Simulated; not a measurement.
Neutral berkelium, configuration [Xe] 4f14 5d10 5f9 6s1 6p6 7s2 6d1 (not the ground configuration). All-electron calculation, scalar-relativistic Kohn-Sham, MS2 meta-GGA, spin-polarised, spherical densities, finite nucleus; open shells are filled with parallel spins first (spin-orbit coupling, left out, can overturn this in heavy ions); meta-GGA in the generalised Kohn-Sham scheme; Fermi nuclear charge, rms radius 5.82 fm (estimated from 0.836 A^(1/3) + 0.57 fm). Program: a radial shooting solver on a logarithmic mesh with Libxc functionals.

Radial electron density D(r) = 4 pi r^2 rho(r):

```
   r/bohr * D(r) (the largest magnitude, 194, reaches the edge; | marks zero)
 0.001349 |           *
 0.001583 |             *
 0.001873 |                *
 0.002198 |                   *
 0.002579 |                      *
 0.003027 |                          *
 0.003552 |                             *
 0.004168 |                                 *
 0.004892 |                                   *
  0.00574 |                                      *
 0.006736 |                                       *
 0.007905 |                                       *
 0.009277 |                                       *
  0.01089 |                                     *
  0.01278 |                                    *
  0.01499 |                                  *
  0.01759 |                                   *
  0.02065 |                                     *
  0.02442 |                                          *
  0.02866 |                                                *
  0.03363 |                                                    *
  0.03947 |                                                      *
  0.04632 |                                                    *
  0.05436 |                                               *
  0.06379 |                                           *
  0.07485 |                                           *
  0.08784 |                                               *
   0.1031 |                                                    *
    0.121 |                                                   *
    0.142 |                                            *
   0.1666 |                                    *
   0.1955 |                                 *
   0.2294 |                                    *
   0.2692 |                                      *
   0.3185 |                                  *
   0.3737 |                        *
   0.4386 |                *
   0.5147 |             *
    0.604 |            *
   0.7088 |           *
   0.8318 |         *
   0.9761 |      *
    1.145 |    *
    1.344 |   *
    1.577 |  *
    1.851 | *
    2.172 |*
    2.549 |*
    2.992 *
    3.511 *
    4.153 *
    4.873 *
    5.719 *
    6.711 *
    7.876 *
    9.242 *
    10.85 *
    12.73 *
```

D(r) has 4 maxima, at r = 0.00766, 0.0392, 0.111, 0.269 bohr, and minima at 0.0159, 0.0691, 0.192 bohr, inside which lie 1.82, 10.76, 30.15 electrons.

The run behind this needed 0.53 s of wall time on one thread (processor not recorded).
